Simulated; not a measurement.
Reaction (cleavage of the Ge–Si bond): `[SiH3][GeH2][SH]` + CH₃OH → `C[O][GeH2][SH]` + SiH₄

Computed with an electronic-structure code on PBE0-D4/def2-TZVP structures; ΔE is electronic, products minus reactants. CBS: MP2 limit from def2 TZ/QZ plus the TZ coupled-cluster correction, frozen cores. This one scheme is used for every species. DFT in def2-TZVPP. For Ge outer-core shells are correlated without core-valence functions, which leaves a few kJ/mol of doubt a bond. Scalar relativity is left out up to krypton. One conformer a species, not always the lowest.

Is it downhill or uphill in electronic energy at CCSD(T)/CBS, and by how much? (An estimate is asked.)

The program gave: Downhill: ΔE = -0.21 eV.

What do these levels give: r2SCAN-D4, ωB97X-V, SCS-MP2/def2-TZVPP, CCSD/def2-TZVPP, HF/def2-QZVPP, SCS-MP2/def2-QZVPP? (Best estimate.)

The program gave: r2SCAN-D4 -0.21, ωB97X-V -0.25, SCS-MP2/def2-TZVPP -0.35, CCSD/def2-TZVPP -0.26, HF/def2-QZVPP -0.36, SCS-MP2/def2-QZVPP -0.32 eV.

Largest T1 diagnostic among the species: 0.012.

In def2-TZVPP, CCSD(T) changes the Hartree–Fock value by +0.09 eV (the triples alone add −0.01 eV) and MP2 changes it by +0.05 eV.

Wall-clock times of runs on species here (5 to 10 atoms): PBE0-D4/def2-TZVPP single point (4 runs), 0.45 to 4.9 s each; CCSD(T)/def2-QZVPP single point (2 runs), 12 to 87 s each. They ran on 2 threads of AMD EPYC 7R13 or Intel Xeon Platinum 8259CL (where recorded). Some hosts were shared, and the program was a development build.
